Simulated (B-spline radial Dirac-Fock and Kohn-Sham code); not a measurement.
## Form factor and incoherent scattering function of Pa³⁵⁺

System: the Pa³⁵⁺ ion, [Kr] 4d10 4f10.

Method: relativistic Hartree-Fock (Dirac-Fock) wave functions, averaged over the configuration. Computed with an atomic code on a B-spline grid. f₀ is the Fourier transform of the spherical electron density, S the Waller-Hartree incoherent function, and s = sin θ/λ.

```
s (Å⁻¹)      f₀       S
      0  56.000   0.000
   0.09  55.756   0.175
   0.11  55.636   0.261
   0.13  55.493   0.363
   0.16  55.234   0.548
    0.2  54.810   0.849
   0.25  54.157   1.310
   0.31  53.203   1.978
   0.38  51.876   2.897
   0.47  49.874   4.259
   0.58  47.071   6.125
   0.72  43.134   8.674
   0.89  38.160  11.810
   1.11  32.031  15.657
   1.37  25.953  19.719
   1.69  20.617  24.070
    2.1  16.590  28.869
   2.59  13.898  33.607
   3.21  11.364  38.107
   3.98   8.618  41.963
   4.92   6.347  45.204
   6.09   4.985  48.001
   7.54   4.106  50.317
```

f₀ starts at the number of electrons, 56, and has fallen to half at s ≈ 1.28 Å⁻¹. The sum of ⟨r²⟩ over the electrons is 4.102 bohr².
